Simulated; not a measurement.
Bh7+, 100 electrons, occupied as [Hg] 5f14 6p5 6d1 (not the ground configuration). Calculated with a radial shooting solver on a logarithmic mesh with Libxc functionals: Dirac Kohn-Sham, PBEsol, spin-unpolarised, spherical densities, finite nucleus; open shells are shared between the two j in proportion to 2j + 1; Fermi nuclear charge, rms radius 5.97 fm (estimated from 0.836 A^(1/3) + 0.57 fm).

Normalised radial functions P(r) = r R(r) (large component), r in bohr:

```
   r/bohr * 6p1/2, o 5f5/2, + 6p3/2 (the largest magnitude, 1.2, reaches the edge; | marks zero, & curves that meet)
 0.002064                             &*
 0.002775                             & *
 0.003731                             o+*
 0.005016                             o+ *
 0.006744                             o+ *
 0.009067                             o + *
  0.01209                             o  + *
  0.01626                             o   +*
  0.02186                             o    &
  0.02939                             o  * +
  0.03951                             *o +
  0.05312                         *   + o
  0.07142                      * +    |    o
  0.09603                      + *    |       o
   0.1291                          +  | *          o
   0.1736                             |    +    *    o
   0.2334                             |      * +   o
   0.3138                      *      |+o
   0.4218               &  +          |
   0.5672   o               +      *  |
   0.7625  o                          |     +          *
    1.025         o                   |                    +    *
    1.378                  o          |                   *  +
    1.853                         o   |       *    +
    2.491                            o| * +
     3.35                             &+
    4.504                             &
```

6p1/2: eigenvalue -153.05 eV, 4 radial nodes at r = 0.0394, 0.119, 0.274, 0.596 bohr, <r> = 1.12 bohr, 90 % of the charge inside 1.58 bohr. 5f5/2: eigenvalue -127.14 eV, 1 radial node at r = 0.324 bohr, <r> = 0.806 bohr, 90 % of the charge inside 1.23 bohr. 6p3/2: eigenvalue -122.54 eV, 4 radial nodes at r = 0.0515, 0.143, 0.321, 0.696 bohr, <r> = 1.32 bohr, 90 % of the charge inside 1.86 bohr.

The calculation behind this took 0.33 s of wall time on one thread (processor not recorded).
